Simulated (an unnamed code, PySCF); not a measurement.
CH₉NO₂Si₂, SMILES O[SiH](O)CN[SiH3]. Atoms are numbered in the order given.

```xyz
15

O     -1.4730    -0.8268     1.2364
Si    -1.6050     0.1957    -0.0690
O     -1.9443     1.7750     0.3417
C      0.1231     0.2447    -0.8523
N      0.9841    -0.7839    -0.2450
Si     2.7040    -0.5485    -0.0518
H     -0.5317    -0.9734     1.4325
H     -2.6938    -0.3337    -0.9335
H     -2.8208     1.9603     0.6992
H      0.5298     1.2400    -0.6005
H      0.1003     0.1998    -1.9589
H      0.6924    -1.7299    -0.4819
H      2.9144     0.6786     0.7677
H      3.4636    -0.3694    -1.3320
H      3.2357    -1.7517     0.6491
```

The structure is a stationary point at B3LYP-D3(BJ)/def2-SVP. This is a generated structure with no PubChem entry under its InChIKey; it may be hypothetical. The values are those of a single conformer.

Two levels are set side by side: PBE-D3(BJ)/def2-SVP (unnamed code) and B3LYP-D3(BJ)/def2-SVP (unnamed code). Each level has its own optimised geometry; the coordinates shown are those of the second. Frequencies come from the Hessian of PySCF at each geometry. Differences are taken from unrounded values.

```json
[
 {"quantity": "mean bond length (Å)", "B3LYP-D3(BJ)": "1.399", "PBE-D3(BJ)": "1.410", "PBE-D3(BJ) minus B3LYP-D3(BJ)": "0.011"},
 {"quantity": "bond O1–Si2 (Å)", "B3LYP-D3(BJ)": "1.663", "PBE-D3(BJ)": "1.675", "PBE-D3(BJ) minus B3LYP-D3(BJ)": "0.012"},
 {"quantity": "bond Si2–O3 (Å)", "B3LYP-D3(BJ)": "1.667", "PBE-D3(BJ)": "1.680", "PBE-D3(BJ) minus B3LYP-D3(BJ)": "0.014"},
 {"quantity": "bond Si2–C4 (Å)", "B3LYP-D3(BJ)": "1.898", "PBE-D3(BJ)": "1.909", "PBE-D3(BJ) minus B3LYP-D3(BJ)": "0.011"},
 {"quantity": "bond C4–N5 (Å)", "B3LYP-D3(BJ)": "1.473", "PBE-D3(BJ)": "1.476", "PBE-D3(BJ) minus B3LYP-D3(BJ)": "0.003"},
 {"quantity": "bond N5–Si6 (Å)", "B3LYP-D3(BJ)": "1.747", "PBE-D3(BJ)": "1.761", "PBE-D3(BJ) minus B3LYP-D3(BJ)": "0.014"},
 {"quantity": "bond O1–H7 (Å)", "B3LYP-D3(BJ)": "0.973", "PBE-D3(BJ)": "0.988", "PBE-D3(BJ) minus B3LYP-D3(BJ)": "0.015"},
 {"quantity": "bond Si2–H8 (Å)", "B3LYP-D3(BJ)": "1.488", "PBE-D3(BJ)": "1.502", "PBE-D3(BJ) minus B3LYP-D3(BJ)": "0.015"},
 {"quantity": "bond O3–H9 (Å)", "B3LYP-D3(BJ)": "0.964", "PBE-D3(BJ)": "0.973", "PBE-D3(BJ) minus B3LYP-D3(BJ)": "0.008"},
 {"quantity": "bond C4–H10 (Å)", "B3LYP-D3(BJ)": "1.104", "PBE-D3(BJ)": "1.113", "PBE-D3(BJ) minus B3LYP-D3(BJ)": "0.008"},
 {"quantity": "bond C4–H11 (Å)", "B3LYP-D3(BJ)": "1.108", "PBE-D3(BJ)": "1.115", "PBE-D3(BJ) minus B3LYP-D3(BJ)": "0.007"},
 {"quantity": "bond N5–H12 (Å)", "B3LYP-D3(BJ)": "1.018", "PBE-D3(BJ)": "1.026", "PBE-D3(BJ) minus B3LYP-D3(BJ)": "0.008"},
 {"quantity": "bond Si6–H13 (Å)", "B3LYP-D3(BJ)": "1.491", "PBE-D3(BJ)": "1.503", "PBE-D3(BJ) minus B3LYP-D3(BJ)": "0.012"},
 {"quantity": "bond Si6–H14 (Å)", "B3LYP-D3(BJ)": "1.499", "PBE-D3(BJ)": "1.513", "PBE-D3(BJ) minus B3LYP-D3(BJ)": "0.014"},
 {"quantity": "bond Si6–H15 (Å)", "B3LYP-D3(BJ)": "1.491", "PBE-D3(BJ)": "1.503", "PBE-D3(BJ) minus B3LYP-D3(BJ)": "0.012"},
 {"quantity": "highest harmonic wavenumber (cm⁻¹)", "B3LYP-D3(BJ)": "3872", "PBE-D3(BJ)": "3764", "PBE-D3(BJ) minus B3LYP-D3(BJ)": "-108"},
 {"quantity": "mean harmonic wavenumber (cm⁻¹)", "B3LYP-D3(BJ)": "1207", "PBE-D3(BJ)": "1174", "PBE-D3(BJ) minus B3LYP-D3(BJ)": "-33"},
 {"quantity": "zero-point energy (kcal/mol)", "B3LYP-D3(BJ)": "67.31", "PBE-D3(BJ)": "65.47", "PBE-D3(BJ) minus B3LYP-D3(BJ)": "-1.84"}
]
```

Exact exchange shortens and stiffens bonds; PBE has none. Differences between two approximate levels are no errors against the true value.
